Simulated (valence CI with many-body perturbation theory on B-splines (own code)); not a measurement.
## E1 line list for Rn²³⁺

Level of theory: relativistic CI+MBPT: three valence electrons over a frozen Dirac-Fock core [Kr] 4d10 4f14, a basis of 11 s, 11 p, 10 d, 8 f, 5 g, 2 h functions for each j, with the one-electron correlation potential Σ1, the two-electron term Σ2, the three-electron term Σ3, Breit, model QED; selected CI, second order for the rest, scaled by the run's own slope (own B-spline code, finite nucleus).

No measured spectrum was set against this ion. As an estimate, levels hold to about 250 cm⁻¹ or 0.2 % of their energy and the worst to 1 %, as in measured heavy ions of charge 2 to 7. The list stops below the first excitations out of the core.

Lines 1 to 5 of 5 in falling wavelength, among levels below 792960 cm⁻¹, chosen from the strongest by gf and those to the six lowest levels. Wavelengths and rates use the calculated energies, so an error of 2000 cm⁻¹ moves a line at 118.2 nm by 2.4 % and its rate by three times that or more. Electric multipoles are in the length gauge, E1 and E2 with the static RPA response of the core. Weak lines are less certain than strong ones. Lines between different terms over intervals too small for the method are left out, as are lines whose strength nearly cancels.

Levels are named by their leading jj configuration (3d3/2^4 stands for four electrons in 3d with j = 3/2), which in mixed levels can hold well under half, so a name can repeat and another be missing.

```json
{"λ vac (nm)": "118.2", "Upper": "(5s 5p1/2^2) J=1/2", "Lower": "(5s^2 5p3/2) J=3/2", "A (s⁻¹)": "1.38e+06", "S (a.u.) with core polarisation": "2.25e-03", "S without": "2.75e-03"}
{"λ vac (nm)": "26.09", "Upper": "(5s 5p1/2 5p3/2) J=3/2", "Lower": "(5s^2 5p3/2) J=3/2", "A (s⁻¹)": "1.16e+09", "S (a.u.) with core polarisation": "4.06e-02", "S without": "5.00e-02"}
{"λ vac (nm)": "23.88", "Upper": "(5s 5p1/2 5p3/2) J=5/2", "Lower": "(5s^2 5p3/2) J=3/2", "A (s⁻¹)": "6.94e+09", "S (a.u.) with core polarisation": "2.80e-01", "S without": "3.45e-01"}
{"λ vac (nm)": "22.87", "Upper": "(5s 5p1/2^2) J=1/2", "Lower": "(5s^2 5p1/2) J=1/2", "A (s⁻¹)": "1.45e+10", "S (a.u.) with core polarisation": "1.71e-01", "S without": "2.10e-01"}
{"λ vac (nm)": "13.59", "Upper": "(5s 5p1/2 5p3/2) J=3/2", "Lower": "(5s^2 5p1/2) J=1/2", "A (s⁻¹)": "1.07e+09", "S (a.u.) with core polarisation": "5.30e-03", "S without": "6.43e-03"}
```

Timing: the calculation behind this needed 1.8 min of wall time on one thread of Arm Neoverse V1. The host was shared with other jobs.
